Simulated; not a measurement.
A set of 12 reactions (group exchange), with CCSD(T)/CBS values in kJ/mol:

```csv
reaction,ΔE
`CCB(N)Br` + CH₄ → `CCB(C)N` + HBr,95.1
`C=CB(C)N` + `BCl` → `C=CB(C)BCl` + NH₃,144.9
`N[SiH2]CBO` + `N[SiH](O)O` → `N[SiH2][Si](N)(O)O` + `CBO`,24.7
`CC[N](C)[Al]([Cl])[Cl]` + `O[SiH](O)S` → `C[Si](O)(O)S` + `C[N](C)[Al]([Cl])[Cl]`,-50.1
`N[SiH2]CBO` + SiH₄ → `N[SiH2][SiH3]` + `CBO`,15.6
`CC(C)(C)C(C#N)C#N` + `C=C` → `C=CC(C)(C)C` + `N#CCC#N`,9.4
`O[SiH2][CH2][SbH2]` + `CC` → `CCC[SiH2]O` + `[SbH3]`,41.9
`[NH2][GeH]1[CH2][SiH2]1` + SiH₄ → `[SiH3][GeH]1[CH2][SiH2]1` + NH₃,-41.2
`O=[CH][SnH2][GeH3]` + `[SnH4]` → `[GeH3][SnH3]` + `O=[CH][SnH3]`,2.7
`C[NH][Zr]([F])([F])[F]` + `BC1C=N1` → `BC1(C)C=N1` + `[NH2][Zr]([F])([F])[F]`,-44.5
`[SiH3][SiH2][S][GaH2]` + `BC` → `B[CH2][GaH2]` + `[SiH3][SiH2]S`,84.6
`CC(C)(C)[CH2][Ga]([Cl])[Cl]` + `C[SiH](F)F` → `CC(C)(C)C[Si](C)(F)F` + `[Cl][GaH][Cl]`,4.9
```

Program: an electronic-structure code. Geometries: PBE0-D4/def2-TZVP. ΔE: electronic, gas phase. CCSD(T)/CBS is the MP2 limit (def2-TZVPP, def2-QZVPP) plus CCSD(T) − MP2 in def2-TZVPP, frozen cores. This one scheme is used for every species. Functionals use def2-TZVPP. B3LYP here is the variant with VWN-RPA as its local correlation; programs differ in this. Elements past krypton have def2 core potentials. For Br, Ga, Ge, Sb, Sn, Zr outer-core shells are correlated without core-valence functions, which leaves a few kJ/mol of doubt a bond. Scalar relativity is left out up to krypton. Each species was taken in one conformer, which may not be the lowest.

Q: Give the mean, mean absolute and largest difference (level minus CCSD(T)/CBS, kJ/mol) for: B3LYP-D4, ωB97X-V, ωB97M-V, B2PLYP, PBE, r2SCAN, B3LYP, HF/def2-TZVPP, SCS-MP2/def2-TZVPP, CCSD/def2-TZVPP, CCSD(T)/def2-TZVPP, MP2/def2-QZVPP, HF/CBS(def2), CCSD/CBS(def2). (Estimate.)

A: The calculation gave: 
| level | mean | mean absolute | largest |
| --- | --- | --- | --- |
| B3LYP-D4 | -1.7 | 3.7 | -7.8 |
| ωB97X-V | -1.9 | 3.5 | -11.6 |
| ωB97M-V | -1.0 | 3.9 | -12.3 |
| B2PLYP | -0.2 | 3.0 | -7.1 |
| PBE | -5.9 | 6.7 | -14.3 |
| r2SCAN | -2.7 | 3.4 | -10.5 |
| B3LYP | -2.5 | 5.2 | -13.1 |
| HF/def2-TZVPP | 1.7 | 7.6 | 20.3 |
| SCS-MP2/def2-TZVPP | 3.2 | 3.7 | 11.0 |
| CCSD/def2-TZVPP | -0.2 | 3.1 | -6.8 |
| CCSD(T)/def2-TZVPP | 0.1 | 2.3 | -5.4 |
| MP2/def2-QZVPP | 3.2 | 3.7 | 7.5 |
| HF/CBS(def2) | 1.7 | 7.5 | 20.7 |
| CCSD/CBS(def2) | -0.3 | 1.0 | -2.5 |

The largest T1 diagnostic in the set is 0.017, for `[NH2][Zr]([F])([F])[F]` (customary mark 0.02).

CCSD(T)/CBS is a level of theory with its own doubt, and the functionals carry their triple-zeta basis error, so these figures describe this set and don't rank the functionals.

Wall-clock times of runs on species here (2 to 23 atoms): PBE0-D4/def2-TZVPP single point (44 runs), 0.25 to 13 s each on 2 to 6 threads, plus one NVIDIA H100 GPU for 6 of the runs; B97M-V/def2-TZVPP single point (40 runs), 1 to 75 s each on 2 to 6 threads, plus one NVIDIA H100 GPU for 4 of the runs; MP2/def2-QZVPP single point (32 runs), 4.4 to 46 s each on 2 to 6 threads, plus one NVIDIA H100 GPU for 6 of the runs; PBE0-D4/def2-TZVP vibrational analysis (35 runs), 1.7 s to 3.7 min each on 2 to 4 threads. They ran on various AMD EPYC, Arm Neoverse and Intel Xeon processors (where recorded). Some hosts and some GPUs were shared, and the program was a development build.
